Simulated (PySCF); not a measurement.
## Core-level binding energies of Cu(CNMe)(CN)

Species: Cu(CNMe)(CN), C₃H₃CuN₂ (singlet state).
Geometry (PBE0-D3(BJ)/def2-SVP, Å), atoms numbered from 1 in this order:
```xyz
9
C3H3CuN2 angstrom
Cu     0.0220   -0.0013   -2.0836
C      0.0188   -0.0057   -0.2353
N      0.0156   -0.0090    0.9282
C      0.0099   -0.0137    2.3350
H     -1.0261   -0.0371    2.7018
H      0.5064    0.8919    2.7115
H      0.5447   -0.8998    2.7056
C      0.0220    0.0021   -3.9621
N      0.0195    0.0033   -5.1268
```

Method: PySCF 2.14.0, delta-SCF UKS SCAN, pcX-2 on the ionised atom (unc-x2c-TZVPall on a metal), pcseg-1 elsewhere, spin-free X2C. These are vertical core ionisation energies against the vacuum level, from separate self-consistent calculations with and without the core hole.

Q: What binding energy does each computed site have?

A: 
```csv
atom(s),environment,level,binding energy (eV),2p1/2 (eV),above the level's lowest (eV),count
Cu1,copper bonded to 2 C,Cu 2p3/2,938.90,959.55,0.00,1
N3,nitrogen bonded to 2 C,N 1s,407.48,–,+4.30,1
N9,nitrogen bonded to C,N 1s,403.18,–,0.00,1
C4,carbon bonded to N and 3 H,C 1s,294.24,–,+4.42,1
C2,carbon bonded to Cu and N,C 1s,293.32,–,+3.50,1
C8,carbon bonded to Cu and N,C 1s,289.82,–,0.00,1
```

Lowest listed C 1s: C8, bonded to N and Cu. Highest, 4.42 eV above it: C4, bonded to N and 3 H.

Lowest listed N 1s: N9, bonded to C. Highest, 4.30 eV above it: N3, bonded to 2 C.

Q: What is the longest wavelength that can ionise N 1s of N9 vertically?

A: λ = hc/E = 12398.42 eV Å / 403.18 eV = 30.752 Å.

2p3/2 and 2p1/2 are the ΔSCF energy of one spin-free 2p hole plus the eigenvalues of a spin–orbit and ligand-field matrix of the shell. 2p1/2 minus 2p3/2 (ligand field included): Cu 20.65 eV. Satellites of the metal's 2p lines aren't described. Geometry: PBE0-D3(BJ)/def2-SVP; no solvent, vibrations or thermal averaging. Metal 2p energies of this one-determinant scheme are less reliable than its 1s energies.

On an Arm Neoverse N1 with one thread, shared host with 64 logical CPUs at a one-minute load of 61, this took 87 s wall and 0.51 GiB of memory at its peak.
